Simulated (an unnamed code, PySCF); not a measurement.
Gas-phase reaction (SMILES): CC[Si](Cl)(Cl)Cl [trichloro(ethyl)silane] + O (H2O) -> O[Si](Cl)(Cl)Cl [trichloro(hydroxy)silane] + CC (C2H6) [ethane]; water cleaves one Si-C bond, a model of a ligand-exchange step.

Structures are relaxed separately at B3LYP-D3(BJ)/def2-TZVP in the unnamed code, one conformer each, not searched for the lowest. Correlated levels leave the core frozen unless marked. Spin-orbit coupling is left out. Non-relativistic. CBS(X,Y): correlation extrapolated as X^-3; Hartree-Fock from the larger set. [CCSD(T)-MP2]/basis is that difference in the basis named. Thermal terms are rigid-rotor harmonic-oscillator values from B3LYP-D3(BJ) frequencies (unnamed code or PySCF) at 298.15 K and 1 atm. 1 Eh = 627.5095 kcal/mol.

```tsv
species	E, RI-MP2/CBS(cc-pV(T+d)Z,cc-pV(Q+d)Z)+[CCSD(T)-MP2]/cc-pV(T+d)Z (unnamed code) (Eh)	E, wB97M-V/def2-TZVPD (unnamed code) (Eh)	H - E (Eh)
CC[Si](Cl)(Cl)Cl	-1747.69609	-1749.45088	0.08079
O (H2O)	-76.37659	-76.43347	0.02495
O[Si](Cl)(Cl)Cl	-1744.38981	-1746.12706	0.02725
CC (C2H6)	-79.71807	-79.79204	0.07887
```

Question: Work out ΔE and ΔH at 298.15 K at the first level, then ΔH at the second.

Answer: 
1. ΔE = [(-1744.38981) + (-79.71807)] - [(-1747.69609) + (-76.37659)] = -0.03520 Eh = -22.1 kcal/mol at RI-MP2/CBS(cc-pV(T+d)Z,cc-pV(Q+d)Z)+[CCSD(T)-MP2]/cc-pV(T+d)Z.
2. The terms H - E add up to 0.00038 Eh, so ΔH = (-0.03520 + (0.00038))×627.5095 = -21.8 kcal/mol.
3. At wB97M-V/def2-TZVPD the same steps give ΔE = -21.8 and ΔH = -21.6 kcal/mol, slightly less exothermic than at the first level.
4. These values are not checked against measurement here, since the tables used lack a sound gas-phase enthalpy of formation for at least one species.
